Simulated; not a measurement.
Computed with an electronic-structure code on PBE0-D4/def2-TZVP structures; ΔE is electronic, products minus reactants. CBS: MP2 limit from def2 TZ/QZ plus the TZ coupled-cluster correction, frozen cores. This one scheme is used for every species. Each species was taken in one conformer, which may not be the lowest.

Reaction (formal exchange of groups at the Si–O bond): `O[Si](O)(O)Cl` + `C[SiH2]Cl` → `O[Si](O)(Cl)C[SiH2]Cl` + H₂O

```tsv
level	ΔE (eV)
MP2/def2-TZVPP	0.93
CCSD(T)/def2-TZVPP	0.96
```

Problem. What does CCSD(T)/CBS give? (An estimate is asked.)

Solution. The program gave: +0.92 eV. The listed levels differ from it by 0.01, 0.04 eV.

Largest T1 diagnostic among the species: 0.011.

The D4 term adds −0.19 eV with B3LYP and −0.11 eV with PBE0; it sums over pairs of atoms, weighted by their polarisabilities, and B3LYP, whose exchange is more repulsive, gets the larger term. In def2-TZVPP, CCSD(T) changes the Hartree–Fock value by −0.34 eV (the triples alone add −0.05 eV) and MP2 changes it by −0.37 eV.

B3LYP here is the variant with VWN-RPA as its local correlation; programs differ in this.

CCSD(T)/CBS has its own doubt, a few kJ/mol and more with outer-core shells, so smaller differences from it don't rank the levels.

Wall times of runs on species here (3 to 13 atoms): PBE0-D4/def2-TZVPP single point (4 runs), 0.2 to 4.6 s each on 2 to 4 threads, plus one NVIDIA H100 GPU for one of the runs; PBE0-D4/def2-TZVP vibrational analysis (3 runs), 0.8 to 74 s each on 2 to 4 threads. The processor was AMD EPYC 7R13 (where recorded). Some hosts and some GPUs were shared with other jobs. The program was a development build.
